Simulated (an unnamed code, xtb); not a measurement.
One start relaxed at several levels (xtb for GFN2-xTB, else the unnamed code in def2-TZVP; the unnamed code runs restricted): F3H5Si3 (intended: SMILES F[SiH2][SiH](F)[SiH2]F), torsions set: F1-Si2-Si3-Si5 = 60 deg, Si2-Si3-Si5-F6 = -60 deg.

```xyz
11

F     -0.1884    -1.1156     2.3650
Si    -1.1815    -0.1372     1.4166
Si     0.0606     0.9476    -0.0876
F     -0.9325     1.9221    -1.0401
Si     1.1045    -0.5422    -1.3811
F      2.0923    -1.5183    -0.4247
H     -1.8728     0.8393     2.2713
H     -2.1730    -0.9696     0.7196
H      1.0544     1.7820     0.6038
H      0.1086    -1.3753    -2.0709
H      1.9277     0.1670    -2.3717
```
Charge 0, spin multiplicity 1.

Bonds are judged by distance (1.2 times the sum of covalent radii, 1.32 for bridging hydrogen, 1.5 where pieces are held stiffly; atoms across a flat four-ring of two O, N, S or halogen bridges, and doubly bridged s-block atoms, are not joined).

| level | first stationary point | lowering from it (kcal/mol) | final structure | point group | F–Si bonds (Å) | Si–Si bonds (Å) | Si–H bonds (Å) | lowest mode (cm⁻¹) | rough cost (core-s, shared machine) |
|---|---|---|---|---|---|---|---|---|---|
| GFN2-xTB | minimum | 0.0 | same bonds | Cs | 1.615 to 1.632 | 2.312 | 1.461 to 1.472 | 20 | - |
| PBE | very flat minimum (lowest mode 9 cm⁻¹; its symmetry is not resolved) | 0.0 | same bonds | Cs | 1.625 to 1.636 | 2.371 | 1.495 to 1.500 | 9 | 400 |
| PBE0 | very flat minimum (lowest mode 12 cm⁻¹; its symmetry is not resolved) | 0.0 | same bonds | Cs | … | … | … | 12 | 1000 |

Question: Estimate the withheld PBE0 entries.

Answer: 
- PBE0, F–Si bonds (Å): 1.605 to 1.616
- PBE0, Si–Si bonds (Å): 2.360
- PBE0, Si–H bonds (Å): 1.485 to 1.489

PBE: Another start of this set ends 0.84 kcal/mol lower at this level (same bonds; that end against this one: another conformation, F–Si–Si–F torsions 71/79° against 177°; C1).
PBE0: Another start of this set ends 0.67 kcal/mol lower at this level (same bonds; that end against this one: another conformation, F–Si–Si–F torsions 70/79° against 178°; C1).
